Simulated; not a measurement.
The cluster Sn₄Cl₄ (the lowest singlet isomer of a short search). Total charge 0; singlet. Geometry PBE0-D4/def2-SVP, basis def2-TZVP.

```xyz
8

Sn    0.3015   -2.0064   -0.3696
Sn    1.3528    0.8582    0.4230
Sn   -0.5841   -1.5223    2.4454
Sn   -0.2607    0.1422   -2.4061
Cl   -0.2208    0.9869    2.6774
Cl   -2.2034   -1.3978    0.4373
Cl    2.1845    0.7596   -2.4429
Cl   -0.5700    2.1796   -0.7645
```

```csv
run,HOMO (eV),LUMO (eV)
A,-5.28,-3.26
B,-4.85,-3.10
C,-5.04,-3.26
D,-5.83,-2.74
```

In the def2 sets Sn takes a core potential; there is no spin–orbit coupling. The structure comes from a short search, and lower isomers may exist.

**Question.** The runs used BLYP, PBE, PBE0, r2SCAN. Estimate which is which.

**Answer.** A r2SCAN (0 % exact exchange); B BLYP (0 % exact exchange); C PBE (0 % exact exchange); D PBE0 (25 % exact exchange). Exact exchange lowers occupied and raises empty levels; among semilocal functionals meta-GGAs tend to open the gap a little, and such runs are hard to tell apart. The gap grows from 1.74 eV (BLYP) to 3.10 eV (PBE0). The restricted singlet is unstable towards broken spin symmetry in Hartree–Fock (as tested in another run); at r2SCAN-D4/def2-TZVP, BLYP-D4/def2-TZVP, PBE-D4/def2-TZVP, PBE0-D4/def2-TZVP this wasn't settled.

Wall-clock times with 8 atoms in the input: BLYP-D4/def2-TZVP single point, 13 s; PBE-D4/def2-TZVP single point, 17 s; r2SCAN-D4/def2-TZVP single point, 27 s; PBE0-D4/def2-TZVP single point, 43 s. They ran on 4 threads of Intel Xeon at 2.5 GHz. The times give a sense of scale, and aren't a controlled comparison. The hosts were shared, and the program was a development build.
